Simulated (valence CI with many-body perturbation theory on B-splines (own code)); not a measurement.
## E1 transitions of Ra VIII

Method: configuration interaction combined with many-body perturbation theory (CI+MBPT): three valence electrons over a frozen Dirac-Fock core [Xe] 4f14 5d10, a basis of 11 s, 11 p, 10 d, 8 f, 5 g, 2 h functions for each j, with the one-electron correlation potential Σ1 (screened to all orders), the two-electron term Σ2, the three-electron term Σ3, Breit, model QED; selected single and double excitations, second order for the rest, scaled by the run's own slope (own B-spline code, finite nucleus).

No measured levels were compared; by estimate levels hold to about 250 cm⁻¹ or 0.2 % of their energy and the worst to 1 %, as in measured heavy ions of charge 2 to 7; those with d or f electrons hold less well. The list stops below the first excitations out of the core.

Lines 1 to 50 of 116 in falling wavelength, among levels below 379500 cm⁻¹, chosen from the strongest by gf and those to the six lowest levels. Wavelengths and rates use the calculated energies, so an error of 600 cm⁻¹ moves a line at 1675 nm by 10 % and its rate by three times that or more. Electric multipoles are in the length gauge, E1 and E2 with the static RPA response of the core. Weak lines are less certain than strong ones. Lines between different terms over intervals too small for the method are left out, as are lines whose strength nearly cancels. The highest levels of a list are the least certain.

Levels are named by their leading jj configuration (3d3/2^4 stands for four electrons in 3d with j = 3/2), which in mixed levels can hold well under half, so a name can repeat and another be missing. Letters in brackets count levels of one name in rising energy.

```
λ vac (nm)                       Upper                       Lower   A (s⁻¹)  S (a.u.)
      1675       (6p1/2^2 6p3/2) J=3/2  (5f5/2 6s 6p1/2) J=5/2 [c]  5.74e+04  5.33e-01
      1499      (5f5/2 6s 6p3/2) J=3/2      (6s 6p1/2 6d3/2) J=5/2  5.66e+02  3.76e-03
      1311  (6s 6p1/2 6p3/2) J=3/2 [b]          (5f5/2 6s^2) J=5/2  7.60e+04  3.38e-01
      1199          (5f5/2 6s^2) J=5/2      (6s 6p1/2 6p3/2) J=5/2  2.62e+03  1.34e-02
      1012      (5f5/2 6s 6p3/2) J=5/2      (6s 6p1/2 6d3/2) J=3/2  2.26e+03  6.94e-03
     868.3          (5f7/2 6s^2) J=7/2      (6s 6p1/2 6p3/2) J=5/2  8.02e+04  2.07e-01
     766.4      (5f5/2 6s 6p3/2) J=3/2          (6s^2 7p1/2) J=1/2  2.71e+03  2.41e-03
     765.8      (5f5/2 6s 6p3/2) J=3/2      (6s 6p1/2 6d3/2) J=3/2  5.96e+02  5.28e-04
     627.5       (6p1/2^2 6p3/2) J=3/2      (5f5/2 6s 6p1/2) J=3/2  3.25e+03  1.59e-03
     593.4       (6p1/2^2 6p3/2) J=3/2  (5f5/2 6s 6p1/2) J=5/2 [b]  4.56e+04  1.88e-02
     491.2          (5f5/2 6s^2) J=5/2  (6s 6p1/2 6p3/2) J=3/2 [a]  4.26e+04  1.49e-02
     390.4       (6p1/2^2 6p3/2) J=3/2             (6s^2 7s) J=1/2  3.52e+04  4.13e-03
     333.4       (6p1/2^2 6p3/2) J=3/2  (5f5/2 6s 6p1/2) J=5/2 [a]  1.11e+06  8.09e-02
     297.6      (6s 6p1/2 6d3/2) J=3/2  (5f5/2 6s 6p1/2) J=5/2 [c]  2.38e+05  1.24e-02
     266.6      (5f5/2 6s 6p3/2) J=5/2       (6p1/2^2 6p3/2) J=3/2  2.67e+04  1.50e-03
     251.6      (6s 6p1/2 6d3/2) J=5/2  (5f7/2 6s 6p1/2) J=7/2 [c]  2.89e+06  1.36e-01
     250.1      (6s 6p1/2 6d3/2) J=5/2  (5f5/2 6s 6p1/2) J=5/2 [c]  3.12e+06  1.45e-01
     245.7      (5f5/2 6s 6p3/2) J=3/2       (6p1/2^2 6p3/2) J=3/2  1.56e+03  4.56e-05
     229.5      (6s 6p1/2 6d3/2) J=3/2      (5f5/2 6s 6p1/2) J=3/2  4.16e+06  9.93e-02
     229.5          (6s^2 7p1/2) J=1/2      (5f5/2 6s 6p1/2) J=3/2  1.92e+06  2.29e-02
     224.8      (6s 6p1/2 6d3/2) J=3/2  (5f5/2 6s 6p1/2) J=5/2 [b]  3.31e+05  7.42e-03
     218.9          (6s 6p3/2^2) J=5/2          (5f7/2 6s^2) J=7/2  3.42e+07  1.06e+00
     204.7          (6s 6p3/2^2) J=5/2          (5f5/2 6s^2) J=5/2  2.38e+06  6.05e-02
     200.2      (6s 6p1/2 6d3/2) J=5/2      (5f5/2 6s 6p1/2) J=3/2  8.63e+05  2.05e-02
     196.6      (6s 6p1/2 6d3/2) J=5/2  (5f5/2 6s 6p1/2) J=5/2 [b]  1.24e+07  2.79e-01
     187.8      (6s 6p1/2 6d3/2) J=3/2             (6s^2 7s) J=1/2  1.27e+05  1.66e-03
     187.8          (6s^2 7p1/2) J=1/2             (6s^2 7s) J=1/2  6.50e+08  4.25e+00
     185.5      (6s 6p1/2 6d3/2) J=5/2  (5f7/2 6s 6p1/2) J=7/2 [b]  7.72e+07  1.46e+00
     173.5      (6s 6p1/2 6d3/2) J=3/2  (5f5/2 6s 6p1/2) J=5/2 [a]  2.63e+08  2.71e+00
     173.5       (6p1/2^2 6p3/2) J=3/2          (6s 6p3/2^2) J=3/2  2.16e+06  2.23e-02
     173.0          (6s^2 6d3/2) J=3/2          (5f5/2 6s^2) J=5/2  1.85e+08  1.89e+00
     170.0      (6s 6p1/2 6d3/2) J=5/2  (5f7/2 6s 6p1/2) J=7/2 [a]  1.22e+08  1.78e+00
     167.2       (6p1/2^2 6p3/2) J=3/2          (6s 6p3/2^2) J=1/2  6.03e+05  5.56e-03
     156.2      (6s 6p1/2 6d3/2) J=5/2  (5f5/2 6s 6p1/2) J=5/2 [a]  1.11e+07  1.25e-01
     156.1          (6s 6p1/2^2) J=1/2          (6s^2 6p3/2) J=3/2  4.05e+06  1.52e-02
     146.6       (6p1/2^2 6p3/2) J=3/2          (6s^2 6d5/2) J=5/2  3.24e+05  2.01e-03
     143.0          (6s^2 6d5/2) J=5/2          (5f7/2 6s^2) J=7/2  2.45e+08  2.12e+00
     136.8          (6s^2 6d5/2) J=5/2          (5f5/2 6s^2) J=5/2  9.02e+06  6.83e-02
     119.7       (6p1/2^2 6p3/2) J=3/2          (6s^2 6d3/2) J=3/2  2.19e+06  7.41e-03
     119.4          (6s 6p3/2^2) J=3/2          (5f5/2 6s^2) J=5/2  1.08e+07  3.63e-02
     117.3      (6s 6p1/2 6d3/2) J=3/2          (6s 6p3/2^2) J=3/2  1.68e+06  5.35e-03
     117.3          (6s^2 7p1/2) J=1/2          (6s 6p3/2^2) J=3/2  9.70e+07  1.54e-01
     114.4      (6s 6p1/2 6d3/2) J=3/2          (6s 6p3/2^2) J=1/2  5.44e+04  1.61e-04
     114.4          (6s^2 7p1/2) J=1/2          (6s 6p3/2^2) J=1/2  5.00e+07  7.39e-02
     109.1      (6s 6p1/2 6d3/2) J=5/2          (6s 6p3/2^2) J=3/2  1.12e+06  4.32e-03
     108.1       (6p1/2^2 6p3/2) J=3/2          (6s 6p3/2^2) J=5/2  4.75e+06  1.19e-02
     104.3      (6s 6p1/2 6d3/2) J=3/2          (6s^2 6d5/2) J=5/2  2.59e+05  5.80e-04
     97.79      (6s 6p1/2 6d3/2) J=5/2          (6s^2 6d5/2) J=5/2  4.70e+05  1.30e-03
     92.43  (5f5/2 6s 6p1/2) J=5/2 [a]          (5f7/2 6s^2) J=7/2  8.61e+06  2.01e-02
     89.95      (6s 6p1/2 6d3/2) J=3/2          (6s^2 6d3/2) J=3/2  1.63e+07  2.34e-02
```

Run time: the calculation behind this needed 1.9 min of wall time on one thread of Intel Xeon at 2.3 GHz. The host was shared, so the time is rough.
